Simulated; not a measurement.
Fractional charge and spin in the 7s shell of dubnium: the spin-up occupation runs from 0 to 1 and the spin-down occupation from 0 to 1; the fullest corner is Db, [Rn] 5f14 6d(up 1.5, down 1.5) 7s(up 1, down 1). Method: scalar-relativistic Kohn-Sham, PBE, spin-polarised, spherical densities, point nucleus; computed with a radial shooting solver on a logarithmic mesh with Libxc functionals. Energy (eV) minus the two flat planes that join the four corners (they meet along the diagonal where the two added fractions sum to one electron); zero is where a piecewise linear energy would lie.

down \ up,0,0.25,0.5,0.75,1
0,0.000,-0.637,-0.845,-0.631,0.000
0.25,-0.637,-0.796,-0.534,0.139,-0.569
0.5,-0.845,-0.534,0.186,-0.480,-0.753
0.75,-0.631,0.139,-0.480,-0.710,-0.559
1,0.000,-0.569,-0.753,-0.559,0.000

Corners above the fullest one (they belong to Db+ and the next ion): (up 1, down 0) 9.366 eV, (up 0, down 1) 9.366 eV, (up 0, down 0) 25.882 eV. With half an added electron in each spin the energy lies 0.186 eV from the planes, and with half an added electron in spin up alone -0.845 eV. The planes are only a guide here: the flat-plane condition holds for ground states with one frontier orbital, while this shell lies below other occupied shells, so the corners above the fullest one are inner-hole states and not the ground states of those ions.

Time and hardware: 15 timed runs behind this needed 0.37 to 3.5 s of wall time each (median 0.38 s), on one thread (processor not recorded).
